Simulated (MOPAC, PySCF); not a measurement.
H16F2Ge8, SMILES `[F][GeH2][GeH2][GeH2][GeH2][GeH2][GeH2][GeH2][GeH2][F]`, neutral singlet in the gas phase. 

Cartesian coordinates (Å):
```xyz
26

F     -6.5185     1.9593     1.0636
Ge    -6.3743     0.6803    -0.1529
Ge    -4.3056    -0.5446     0.2575
Ge    -4.0580    -2.3843    -1.3332
Ge    -1.9343    -3.5545    -1.0363
Ge    -1.7400    -5.4574    -2.5561
Ge     0.4069    -6.6035    -2.3445
Ge     0.5368    -8.5070    -3.8729
Ge     2.6993    -9.6227    -3.7090
F      2.7000   -11.0005    -4.8219
H     -6.3792     1.4001    -1.5310
H     -7.6393    -0.2088     0.0107
H     -4.3178    -1.1134     1.7020
H     -3.0983     0.4224     0.1231
H     -5.2350    -3.3835    -1.1472
H     -4.1418    -1.8290    -2.7835
H     -0.7661    -2.5605    -1.2908
H     -1.8214    -4.0496     0.4331
H     -1.9074    -4.9670    -4.0222
H     -2.8860    -6.4673    -2.2650
H      1.5613    -5.6091    -2.6552
H      0.5957    -7.0995    -0.8829
H      0.3223    -8.0117    -5.3288
H     -0.5917    -9.5166    -3.5300
H      2.9628   -10.2155    -2.2960
H      3.8785    -8.7133    -4.1558
```
Charge 0, spin multiplicity 1.

All levels are single points at this geometry (PBE-D3(BJ)/def2-SVP); Pople sets use spherical d functions. Orbital energies aren't observables, and empty levels follow the basis.

| level | HOMO (eV) | LUMO (eV) | gap (eV) | dipole (D) | vertical IE, Delta-SCF (eV) |
|---|---|---|---|---|---|
| PBE-D3(BJ)/def2-TZVP in PySCF | -6.34 | -2.41 | 3.93 | 0.18 | 8.01 |
| B3LYP/3-21G in PySCF | -6.88 | -1.50 | 5.38 | 0.19 | – |
| B3LYP/6-31G* in PySCF | -6.86 | -1.70 | 5.16 | 0.20 | 8.17 |
| B3LYP/LANL2DZ in PySCF | -7.26 | -1.73 | 5.53 | 0.27 | – |
| BP86/6-31G* in PySCF | -6.22 | -2.31 | 3.91 | 0.18 | – |
| HF/3-21G in PySCF | -9.16 | 1.41 | 10.57 | 0.24 | – |
| HF/STO-3G in PySCF | -6.90 | 7.79 | 14.69 | 0.14 | – |
| PM3 in MOPAC | -10.47 | -3.67 | 6.80 | 0.22 | – |
| PM7 in MOPAC | -9.97 | -3.94 | 6.02 | 0.41 | – |
